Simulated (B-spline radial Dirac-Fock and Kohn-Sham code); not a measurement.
## Scattering functions of Mt⁸⁸⁺

System: meitnerium as Mt⁸⁸⁺, configuration [Ar] 3d3 (predicted ground configuration).

The computed values come from an atomic code on a B-spline grid: Dirac-Fock orbitals of the configuration average with a finite nucleus. f₀ is the Fourier transform of the spherical electron density, S the Waller-Hartree incoherent function, and s = sin θ/λ.

```tsv
s (Å⁻¹)	f₀	S
0	21.000	0.000
0.06	20.995	0.005
0.07	20.994	0.006
0.09	20.990	0.011
0.11	20.985	0.016
0.14	20.975	0.025
0.18	20.959	0.042
0.22	20.939	0.063
0.28	20.901	0.102
0.35	20.845	0.158
0.45	20.745	0.260
0.56	20.608	0.399
0.71	20.375	0.633
0.9	20.009	0.997
1.13	19.470	1.523
1.43	18.632	2.320
1.8	17.436	3.415
2.27	15.767	4.875
2.86	13.634	6.654
3.61	11.175	8.663
4.55	8.809	10.709
5.74	6.946	12.641
7.24	5.696	14.353
```

f₀ starts at the number of electrons, 21, and has fallen to half at s ≈ 3.88 Å⁻¹. The sum of ⟨r²⟩ over the electrons is 0.1722 bohr².
